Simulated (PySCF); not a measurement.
## Computed properties of Si(F)2(Me)2 (C2H6F2Si), SMILES C[Si](C)(F)F

C2H6F2Si, SMILES F[Si](C)(F)C. Geometry optimised at B3LYP-D3(BJ)/def2-SVP. The values are those of a single conformer. All values are computed for the isolated molecule unless a solvent is named; none is compared with measurement here.

**Structure.** The optimised structure has C2v symmetry. All 27 harmonic modes at B3LYP-D3(BJ)/def2-SVP (PySCF) are real, so it is a minimum. With heavy atoms numbered as in [CH3:1][Si:2]([CH3:3])([F:4])[F:5], the shortest bond between them is Si2–F4 at 1.626 Å and the longest Si2–C3 at 1.855 Å.

**Vibrations.** The strongest infrared lines (harmonic, unscaled, degenerate partners summed) lie at 959 cm⁻¹ (196 km/mol, Si 50 %, F 35 %, H 11 %), 916 cm⁻¹ (193 km/mol, Si 42 %, F 27 %, H 21 %, C 9 %), 824 cm⁻¹ (187 km/mol, Si 44 %, H 31 %, C 24 %). The softest mode is at 126 cm⁻¹ and the zero-point energy is 49.7 kcal/mol.

**Electronic structure.** PBE0/def2-TZVP (PySCF) places the frontier levels at -9.04 and 0.87 eV, a gap of 9.91 eV, and gives a dipole moment of 2.54 D and a mean polarisability of 46.7 bohr³. PBE/def2-TZVP (PySCF) at the same geometry gives -7.61 and 0.08 eV, so its gap is 2.22 eV narrower. An orbital gap is neither the optical nor the fundamental gap.

**Excitations.** TDA-M06-2X/def2-SVPD (PySCF) has S1 at 8.44 eV (147 nm, f = 0.109, bright); the most intense of the 10 singlets computed lies at 10.44 eV (f = 0.11). T1 (TDA) is at 8.26 eV, 0.18 eV under S1. TDA-PBE/def2-SVPD (PySCF) puts S1 at 7.43 eV. No vertical singlet excitation falls in the visible range (under 3.1 eV).

**NMR.** GIAO shifts at B3LYP/pcSseg-1 (PySCF) (non-relativistic, atoms alike by connectivity averaged): ¹³C at -0.2 ppm against TMS; ¹H at 0.6 ppm against TMS; ²⁹Si at 14.6 ppm against TMS; ¹⁹F at -155.5 ppm against CFCl3.
